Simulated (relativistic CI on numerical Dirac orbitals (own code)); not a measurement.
# What each ingredient does to the levels of Rn⁴⁶⁺

Base calculation: Dirac-Coulomb-Breit CI, KLI orbitals optimised for each configuration, QED by a radiative potential, unscaled Slater integrals.

Configurations in the expansion (outside the closed core [Ar] 3d10): 4s²4p⁶4d⁴, 4s²4p⁶4d³4f, 4s²4p⁵4d⁵, 4s4p⁶4d⁵, 4s4p⁶4d⁴4f, 4s²4p⁶4d³5s, 4s²4p⁶4d³5d, 4s²4p⁶4d³5g, 4p⁶4d⁶, 4p⁵4d⁷, 4s²4p⁶4d²5s², 4s²4p⁶4d4f5s², 4s4p⁶4d²4f5s², 4s²4p⁶4d5s²5d. Double excitations out of closed p, d and f shells are left out; levels of such configurations are missing from the list, as are those of other unlisted configurations, and high levels can miss mixing partners.

Variants: (1) valence Slater integrals scaled by 0.9; (2) QED terms removed; (3) only the first configuration. Shifts of the energy above 4s²4p⁶4d⁴ ³P0, in cm⁻¹, for the lowest level and the first level of each name with at least 55 % of one term (blank where a level changes its place among those of its configuration and J or its character, or is not in the variant):

```
        Level     Base    Δ(1)   Δ(2)   Δ(3)
4s²4p⁶4d⁴ ³P0        0       0      0      0
4s²4p⁶4d⁴ ⁵D1   290172   +3740   -770   -989
4s²4p⁶4d⁴ ⁵D0   616388   +3883  -1525    +26
4s²4p⁶4d⁴ ³H5   656453    -558  -1532  -1109
4s²4p⁶4d⁴ ³G5   992319   -1085  -2298   -428
4s²4p⁶4d⁴ ¹S0  1060288          -2241  +5640
4s²4p⁶4d⁴ ³P1  1090376  -10685  -2278  +2094
4s²4p⁶4d⁴ ¹G4  1096800  -11751  -2282   +666
```

At this charge energies of transitions that change n are usually good to better than 1 %, and those within a shell (Δn = 0) to a few per cent.

Ionisation energy from the two ground configurations alone: base 2467.57 eV. The NIST ASD value (theoretical) is 2467 eV.

LS names give the leading component of a level, which can be under half, so a name can repeat, a term be missing and a line seem to break the LS rules.

Time and hardware: 4 timed runs behind this took 0.06 to 1.3 s of wall time each, on one thread of Arm Neoverse V2. The hosts were shared with other jobs, which can slow a run.
